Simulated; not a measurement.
Series: cubic cages (RSiO1.5)8. All species are isolated molecules in the gas phase. Each species was relaxed from one start; no search for lower structures was made at this level. Multiplicities of some members were assumed.

Method: PBE-D3(BJ)/def2-SVP. All candidates: neutral, multiplicity 1.

```
Quantity         Result
-------------  --------
dipole moment    0.66 D
HOMO–LUMO gap   5.05 eV
LUMO           -1.52 eV
```

**Question.** Which member has these values?
A. (CF3SiO1.5)8 cube
B. (SiH3SiO1.5)8 cube
C. (HSiO1.5)8 cube
D. (CH2=CHSiO1.5)8 cube

**Answer.** D, (CH2=CHSiO1.5)8 cube. The others give (SiH3SiO1.5)8 cube: 0.00 D, 6.16 eV, -0.93 eV; (HSiO1.5)8 cube: 0.00 D, 6.83 eV, -0.38 eV; (CF3SiO1.5)8 cube: 0.00 D, 6.67 eV, -1.87 eV
